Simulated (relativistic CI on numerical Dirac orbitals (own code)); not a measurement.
What each ingredient does to the levels of Lr LXVII

Base calculation: Dirac-Coulomb-Breit CI, orbitals from a KLI potential per configuration, a model potential for QED, unscaled Slater integrals.

CI space (outside the closed core [Ar] 3d10): 4s²4p⁶4d, 4s²4p⁶4f, 4s²4p⁵4d², 4s²4p⁵4d4f, 4s4p⁶4d², 4s4p⁶4d4f, 4s²4p⁶5s, 4s²4p⁶5p, 4s²4p⁶5d, 4s²4p⁵4d5s, 4p⁶4d²4f, 4s²4p⁶5f, 4s4p⁶4f5s, 4s²4p⁵4d5p, 4s²4p⁶5g, 4s²4p⁵4d5d, 4s4p⁶4d5s, 4p⁶4d³, 4p⁵4d⁴, 4p⁵4d³4f, 4p⁶4d4f², 4p⁶4f³, 4p⁵4d²4f², 4p⁵4d4f³, 4p⁶4f²5s, 4s4p⁶4f², 4s4p⁵4f³, 4s4p⁶4f5p, 4s4p⁵4f²5p, 4p⁶4f²5p. Double excitations out of closed p, d and f shells are left out; levels of such configurations are missing from the list, as are those of other unlisted configurations, and high levels can miss mixing partners. These lack a partner that the ground configuration has and come out too high: 4s²4p⁵4d5s, 4s²4p⁵4d5p, 4s²4p⁵4d5d, 4s²4p⁶5d, 4s²4p⁶5f.

Variants: (1) P86 correlation estimate; (2) Breit term removed; (3) configuration mixing switched off. Shifts of the energy above 4s²4p⁶4d ²D3/2, in eV, for the lowest level and the first level of each name with at least 55 % of one term (blank where a level changes its place among those of its configuration and J or its character, or is not in the variant):

| Level | Base | Δ(1) | Δ(2) | Δ(3) |
| --- | --- | --- | --- | --- |
| 4s²4p⁶4d ²D3/2 | 0.000 | 0.000 | 0.000 | 0.000 |
| 4s²4p⁶4d ²D5/2 | 107.892 | +0.001 | +1.723 | +0.022 |
| 4s²4p⁵4d² ⁴D°1/2 | 267.267 | +0.241 | +0.833 | -2.402 |
| 4s²4p⁵4d² ⁴G°9/2 | 371.144 | +0.241 | +2.938 | -2.028 |
| 4s²4p⁵4d² ²H°11/2 | 378.501 | +0.241 | +3.307 | -1.949 |
| 4s²4p⁵4d² ²G°9/2 | 391.498 | +0.241 | +2.977 | -2.264 |
| 4s²4p⁵4d² ²P°1/2 | 420.807 | +0.241 | +2.517 | -2.221 |
| 4s²4p⁶4f ²F°5/2 | 448.740 | +1.351 | +2.781 | -21.589 |
| 4s²4p⁶4f ²F°7/2 | 455.532 | +1.743 | +3.889 | +5.058 |
| 4s²4p⁵4d² ⁴G°11/2 | 478.353 | +0.241 | +4.815 | -1.948 |
| 4s²4p⁵4d4f ⁴G5/2 | 672.620 | +2.298 | +3.604 | -2.354 |
| 4s²4p⁵4d4f ⁴D1/2 | 689.025 | +2.297 | +3.531 | -2.185 |

At this charge energies of transitions that change n are usually good to better than 1 %, and those within a shell (Δn = 0) to a few per cent.

Ionisation energy from the two ground configurations alone: base 4630.13 eV; P86 correlation estimate 4632.14 eV; Breit term removed 4634.91 eV. The NIST ASD value (theoretical) is 4630 eV.

LS names give the leading component of a level, which can be under half, so a name can repeat, a term be missing and a line seem to break the LS rules.

Time and hardware: 4 timed runs behind this needed 13 to 15 s of wall time each, on one thread of Arm Neoverse V1. The hosts were shared, so the times are rough.
